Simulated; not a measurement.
Values are calculated unless marked as measured or tabulated.
Species: Og. Configuration: [Rn] 5f14 6d10 7s2 7p6 (a chosen configuration; the ground configuration is not known). Level of theory: scalar-relativistic Kohn-Sham, LDA (Slater exchange, Perdew-Wang correlation), spin-polarised, spherical densities, point nucleus; hard spherical wall at 20 bohr (a radial shooting solver on a logarithmic mesh with Libxc functionals).

Radial electron density D(r) = 4 pi r^2 rho(r):

| r (bohr) | D(r) (e/bohr) |
|---|---|
| 0.001973 | 159.8 |
| 0.002783 | 184.4 |
| 0.003925 | 196.5 |
| 0.005493 | 190.3 |
| 0.007748 | 169.5 |
| 0.01093 | 156.0 |
| 0.01529 | 178.4 |
| 0.02157 | 231.8 |
| 0.03043 | 250.4 |
| 0.04258 | 209.6 |
| 0.06007 | 211.7 |
| 0.08473 | 252.9 |
| 0.1195 | 194.0 |
| 0.1673 | 188.1 |
| 0.2359 | 174.1 |
| 0.3328 | 89.15 |
| 0.4657 | 88.03 |
| 0.6569 | 55.29 |
| 0.9266 | 30.44 |
| 1.297 | 16.59 |
| 1.829 | 7.595 |
| 2.58 | 3.547 |
| 3.639 | 1.171 |
| 5.092 | 0.1920 |
| 7.183 | 0.01051 |
| 10.13 | 0.0001427 |

D(r) has 5 maxima, at r = 0.00415, 0.0281, 0.0834, 0.195, 0.444 bohr, and minima at 0.0108, 0.0504, 0.143, 0.366 bohr, inside which lie 1.75, 10.35, 30.29, 62.84 electrons.

Cost: the calculation behind this took 0.78 s of wall time on one thread (processor not recorded).
